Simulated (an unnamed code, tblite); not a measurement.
Cost and result up the ladder for cis-Co(H2O)2(tfac)2 (C₁₀H₁₂CoF₆O₆) (35 atoms). The state is a quartet with charge 0. Geometry: PBE-D4/def2-SVP.

```xyz
35

Co    0.514   -1.095   -0.774
O     0.165   -1.740   -2.840
H     0.823   -1.067   -3.134
H    -0.688   -1.280   -2.981
O     1.916   -2.712   -0.287
H     1.176   -3.218    0.124
H     2.345   -2.300    0.491
O    -1.060    0.160   -0.983
C    -1.965    0.263   -0.087
C    -2.722    1.569   -0.037
C    -2.270   -0.741    0.878
C    -1.617   -1.977    0.958
C    -2.098   -3.013    1.989
F    -2.626   -4.088    1.360
F    -3.037   -2.527    2.831
F    -1.057   -3.446    2.734
O    -0.642   -2.393    0.245
H    -2.750    2.030   -1.042
H    -2.166    2.257    0.636
H    -3.746    1.457    0.366
H    -3.083   -0.547    1.588
O     1.675    0.173   -1.848
C     1.958    1.361   -1.471
C     2.471    2.300   -2.539
C     1.812    1.831   -0.137
C     1.385    1.035    0.938
C     1.160    1.711    2.304
F    -0.177    1.824    2.525
F     1.688    2.954    2.378
F     1.679    0.978    3.304
O     1.092   -0.206    0.940
H     1.686    2.434   -3.313
H     3.344    1.842   -3.047
H     2.756    3.291   -2.141
H     2.058    2.879    0.072
```

The unnamed code on 2 threads of AMD EPYC 7R13 on a shared host and a share (18 GiB) of an NVIDIA H100 80GB HBM3; xTB runs through tblite. Times are rough, summed over both states, and most runs start from the orbitals of an earlier one. PBE0-D4/def2-TZVP serves as the yardstick here, not as an exact answer. The other state is a quintet, and no other spin of it was run.

The xTB rows come from tblite. HSE06 is defined as in plane-wave codes, on full-range PBE exchange. Single mean-field runs in def2-TZVP are fitted with def2-universal-jkfit.

Raw xTB energies of ions are shifted by several eV, and xTB has no spin-polarisation term.

```json
{"level": "GFN1-xTB", "functions": "121", "vertical IE (eV)": "14.14", "difference from PBE0-D4/def2-TZVP (eV)": "5.97"}
{"level": "HSE06-D4/def2-TZVP", "functions": "799", "vertical IE (eV)": "8.13", "difference from PBE0-D4/def2-TZVP (eV)": "-0.03"}
{"level": "r2SCAN-D4/def2-TZVP (with forces)", "functions": "799", "vertical IE (eV)": "7.58", "difference from PBE0-D4/def2-TZVP (eV)": "-0.59"}
{"level": "PBE0-D4/def2-TZVP", "functions": "799", "vertical IE (eV)": "8.17", "difference from PBE0-D4/def2-TZVP (eV)": "0.00"}
{"level": "GFN2-xTB", "functions": "109", "vertical IE (eV)": "12.86", "difference from PBE0-D4/def2-TZVP (eV)": "4.69"}
{"level": "PBE-D4/def2-TZVP (with forces)", "functions": "799", "vertical IE (eV)": "7.36", "difference from PBE0-D4/def2-TZVP (eV)": "-0.81"}
{"level": "r2SCANh-D4/def2-TZVP", "functions": "799", "vertical IE (eV)": "7.90", "difference from PBE0-D4/def2-TZVP (eV)": "-0.27"}
{"level": "BLYP-D4/def2-TZVP", "functions": "799", "vertical IE (eV)": "7.31", "difference from PBE0-D4/def2-TZVP (eV)": "-0.86"}
```

Estimate how long each takes.

BLYP-D4/def2-TZVP 22 s; PBE-D4/def2-TZVP (with forces) 26 s; HSE06-D4/def2-TZVP 31 s; r2SCANh-D4/def2-TZVP 38 s; r2SCAN-D4/def2-TZVP (with forces) 39 s; PBE0-D4/def2-TZVP 45 s. On shared hardware such times vary by a factor of up to 3.
